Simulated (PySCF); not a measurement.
propyne (C₃H₄), singlet, at a GFN2-xTB geometry; HF/6-31G* run with PySCF.

This input is right and runs as meant.

PySCF was given this input:
```python
from pyscf import gto, scf

mol = gto.M(
    atom='''
C     0.00251601   -0.00427449    0.21384286
C    -0.01028846   -0.01351722    1.40987627
C     0.00901665    0.01179166   -1.23156806
H    -0.03481017   -0.01436157    2.45813969
H    -0.01568984    1.04063331   -1.59024389
H     0.90833899   -0.47377787   -1.60942938
H    -0.86530420   -0.51649354   -1.61137288
''',
    basis='6-31g*',
    verbose=5,
)

mf = scf.RHF(mol)
mf.kernel()
mf.analyze()
```

It converges to -115.86294 Eh.

Edit:
```diff
 ''',
-    basis='6-31g*',
+    basis='6-1g*',
 )
```

**Question.** Predict the outcome of the edited job.

**Answer.** The basis name is misspelt as 6-1g*. The program stops before any SCF cycle: `pyscf.lib.exceptions.BasisNotFoundError: 6-1g*`.

Edit:
```diff
     basis='6-31g*',
+    unit='Bohr',
 )
```

**Question.** Predict the outcome of the edited job.

**Answer.** unit='Bohr' was typed over coordinates in ångström. The run ends without an error, but with the wrong result: -109.68026 Eh against -115.86294 Eh for the correct input (6.18 Eh). Signs: nuclear repulsion 111.86 Eh in place of 59.19 Eh.

Edit:
```diff
-H    -0.01568984    1.04063331   -1.59024389
+H     0.00160470    0.32044415   -1.33917081
```

**Question.** What does the program do after this edit?

**Answer.** Atom 5 was placed far too close to atom 3. The run ends without an error, but with the wrong result: -112.92976 Eh against -115.86294 Eh for the correct input (2.93 Eh). Signs: nuclear repulsion 66.89 Eh in place of 59.19 Eh.

Edit:
```diff
-H    -0.86530420   -0.51649354   -1.61137288
+H    -0,86530420   -0.51649354   -1.61137288
 ''',
```

**Question.** What does the program do after this edit?

**Answer.** A coordinate of atom 7 has a decimal comma. The run doesn't converge: `SCF not converged.`.
